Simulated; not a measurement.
The numbers below are computed, except where a source is named.
All-electron atom: a nucleus of charge 106.5 with 104 electrons in [Rn] 5f14 6d3 7s1.

Code: a radial shooting solver on a logarithmic mesh with Libxc functionals. Model: Dirac Kohn-Sham, LDA (Slater exchange, Perdew-Wang correlation), spin-unpolarised, spherical densities, point nucleus; open shells fill j = l - 1/2 first.

Energy parts (eV):
total: -1124714.90
kinetic: 1545577.87
electron-nucleus: -3058723.01
Hartree: 405172.31
exchange-correlation: -16742.06

Orbitals (lengths in bohr, moments of r in powers of bohr; <r^-3> diverges for s and p1/2):
| orbital | occ. | eigenvalue (eV) | <1/r> | <r^-3> | <r> | <r^2> | small-component weight |
|---|---|---|---|---|---|---|---|
| 1s1/2 | 2 | -167942.4 | 167.6 | - | 0.01073 | 0.0001662 | 1.83e-01 |
| 2s1/2 | 2 | -33324.60 | 43.98 | - | 0.04415 | 0.002388 | 4.45e-02 |
| 2p1/2 | 2 | -32247.23 | 43.68 | - | 0.03486 | 0.001582 | 4.46e-02 |
| 2p3/2 | 4 | -24050.34 | 27.06 | 60930 | 0.04732 | 0.002735 | 3.49e-02 |
| 3s1/2 | 2 | -8806.405 | 15.54 | - | 0.1163 | 0.01568 | 1.55e-02 |
| 3p1/2 | 2 | -8324.422 | 15.38 | - | 0.1083 | 0.01386 | 1.55e-02 |
| 3p3/2 | 4 | -6364.638 | 10.95 | 16150 | 0.1305 | 0.01986 | 1.26e-02 |
| 3d3/2 | 4 | -5661.961 | 10.85 | 2917 | 0.1116 | 0.01462 | 1.25e-02 |
| 3d5/2 | 6 | -5307.689 | 10.13 | 2028 | 0.1177 | 0.01616 | 1.19e-02 |
| 4s1/2 | 2 | -2451.970 | 6.626 | - | 0.2502 | 0.07091 | 5.95e-03 |
| 4p1/2 | 2 | -2227.669 | 6.490 | - | 0.2467 | 0.06952 | 5.84e-03 |
| 4p3/2 | 4 | -1680.601 | 4.974 | 4611 | 0.2881 | 0.09434 | 4.72e-03 |
| 4d3/2 | 4 | -1344.577 | 4.808 | 807.1 | 0.2802 | 0.09044 | 4.50e-03 |
| 4d5/2 | 6 | -1252.100 | 4.550 | 542.0 | 0.2916 | 0.09768 | 4.25e-03 |
| 4f5/2 | 6 | -809.3574 | 4.329 | 144.8 | 0.2718 | 0.08547 | 3.91e-03 |
| 4f7/2 | 8 | -782.7521 | 4.233 | 132.4 | 0.2771 | 0.08871 | 3.81e-03 |
| 5s1/2 | 2 | -616.3360 | 3.040 | - | 0.5003 | 0.2803 | 2.18e-03 |
| 5p1/2 | 2 | -520.6212 | 2.917 | - | 0.5122 | 0.2951 | 2.06e-03 |
| 5p3/2 | 4 | -369.9633 | 2.327 | 1260 | 0.5969 | 0.4002 | 1.61e-03 |
| 5d3/2 | 4 | -234.5516 | 2.115 | 194.4 | 0.6407 | 0.4659 | 1.38e-03 |
| 5d5/2 | 6 | -212.8104 | 2.008 | 127.5 | 0.6678 | 0.5062 | 1.28e-03 |
| 6s1/2 | 2 | -117.8790 | 1.295 | - | 1.065 | 1.266 | 5.77e-04 |
| 6p1/2 | 2 | -86.7942 | 1.172 | - | 1.160 | 1.509 | 4.84e-04 |
| 6p3/2 | 4 | -59.9680 | 0.9221 | 208.4 | 1.410 | 2.230 | 3.27e-04 |
| 5f5/2 | 6 | -58.2054 | 1.570 | 22.17 | 0.8361 | 0.8264 | 8.30e-04 |
| 5f7/2 | 8 | -54.3021 | 1.526 | 19.74 | 0.8590 | 0.8738 | 7.92e-04 |
| 6d3/2 | 3 | -27.0912 | 0.6670 | 18.14 | 1.910 | 4.172 | 1.70e-04 |
| 7s1/2 | 1 | -26.9545 | 0.5005 | - | 2.548 | 7.219 | 1.02e-04 |
| 6d5/2 | 0 | -25.1325 | 0.6266 | 11.28 | 2.020 | 4.664 | 1.51e-04 |

The highest occupied level is 7s1/2 at -26.955 eV. The density falls to 0.001 e/bohr^3 at r = 3.91 bohr.

Cost: the run behind this needed 0.25 s of wall time on one thread (processor not recorded).
